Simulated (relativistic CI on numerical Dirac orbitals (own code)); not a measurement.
Radial parameters of Cf XVIII

These numbers are calculated, not measured: Dirac-Coulomb-Breit CI, KLI orbitals optimised for each configuration, model QED, unscaled Slater integrals (own radial code, finite nucleus).

Slater integrals F^k, G^k are unscaled and averaged over j, outside the closed core [Xe] 4f14; ζ comes from projecting the Hamiltonian with its Breit term on Σ l·s of the shell.

- 5d10 5f 6s2: ζ(5f) = 5720.9 cm⁻¹; <r>(5f) = 0.8571, <r^2>(5f) = 0.8357 (bohr units).
- 5d10 6s2 6p: ζ(6p) = 149360 cm⁻¹; <r>(6p) = 1.215, <r^2>(6p) = 1.641 (bohr units).
- 5d10 5f3: F^2(5f,5f) = 119470, F^4(5f,5f) = 80813, F^6(5f,5f) = 60498, ζ(5f) = 5497.3 cm⁻¹; <r>(5f) = 0.8637, <r^2>(5f) = 0.8481 (bohr units).

Averages of the first 10 configurations, taken without configuration mixing, which lowers the lowest level and can move excited configurations by several eV; other configurations of the list can lie among them:

```tsv
Configuration	Parity	States	Average energy above the lowest level (eV)
5d10 5f 6s2	odd	14	2.3
5d10 6s2 6p	odd	6	21.6
5d10 5f3	odd	364	57.7
5d10 5f 6s 6p	even	168	48.3
5d10 5f2 6s	even	182	29.0
5d10 6s 6p2	even	30	69.5
5d10 5f2 6p	odd	546	76.9
5d10 5f 6s 6d	odd	280	105.8
5d10 6s2 5g	even	18	124.8
5d10 6s2 6d	even	10	80.9
```

Time and hardware: the run behind this needed 3.7 s (wall time) on one thread of Arm Neoverse N1. The host was shared with other jobs.
